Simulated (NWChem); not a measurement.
```csv
,SMILES,formula,geometry optimised at
A,[CdH][GeH3],CdGeH4,PBE0/def2-SVP
B,[SiH3][Be][SiH3],BeSi2H6,B3LYP/6-31G* (spherical d)
C,[PbH][Br],"PbHBr, singlet",PBE0/def2-SVP
D,[Al]([F])([SeH])[OH],AlH2SeOF,PBE0/def2-SVP
```

**Question.** Rank by dipole moment, lowest first, as NWChem gives it at LDA (Slater exchange, PW92)/def2-TZVP; def2 core potentials past Kr. Flexible species stand in one conformer each, which need not be the lowest.

**Answer.** B (0.00 D), A (0.42 D), D (1.54 D), C (3.42 D)
